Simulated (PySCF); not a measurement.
NMR data simulated for an unnamed compound:

$^{1}$H NMR (400 MHz, computed): δ 6.70 (m, 1H), 6.58 (m, 1H), 6.45 (m, 1H), 5.07 (s, 3H), 3.77 (s, 2H), 0.66 (br s, 2H).

$^{13}$C{$^{1}$H} NMR (computed): δ 139.4 (C), 128.5 (CH), 125.6 (CH), 119.1 (CH), 44.9 (CH2).

Non-relativistic Hamiltonian, fast rotation and ring inversion assumed for equivalent nuclei, one computed conformer, in vacuum. Coordinates at the GFN2-xTB level; σ from GIAO-PBE0/pcSseg-1; PySCF 2.14.

δ = σ(ref) − σ, references computed at the same level: $^{1}$H (31.72 ppm), $^{13}$C (186.93 ppm) against TMS.

Task: Which of these does the molecule contain: a ketone, an NH or NH2 group, a heteroaromatic ring, an aldehyde, a C≡C triple bond, a Si–H bond?

Result: 
- A ketone: no.
- An NH or NH2 group: yes (δH 0.66 (br s)).
- A heteroaromatic ring: yes.
- An aldehyde: no.
- A C≡C triple bond: no.
- A Si–H bond: yes (δH 5.07 (s)).

The data belong to SMILES NCC1=CN([SiH3])C=C1, C₅H₁₀N₂Si; they needn't prove each group on their own.

Carbon signals by region: 4 in the sp2 and nitrile region (100–160 ppm), 1 below 50 ppm.

OH and NH positions are those of a molecule without intermolecular hydrogen bonds; in solution they move with solvent, concentration and temperature, and exchange usually removes their couplings. Shifts are as computed. Against solution values, carbons near 30 ppm lie about +3 ppm off and those near 130 ppm about +5 ppm. Of 1309 compounds with measured shifts, 239 miss one by over three times the rms of a fit or turn the order of signals round; such compounds aren't used in these exercises. Multiplicities follow the n + 1 count of equivalent neighbours, as no J values were calculated; m marks all less simple cases, F and P coupling included.

Time and hardware: the PBE0/pcSseg-1 NMR shielding run behind this (18 atoms in its input) took 28 s of wall time on one thread of Arm Neoverse V2, with a peak memory of 0.85 GiB. The host was shared, so the time is rough.
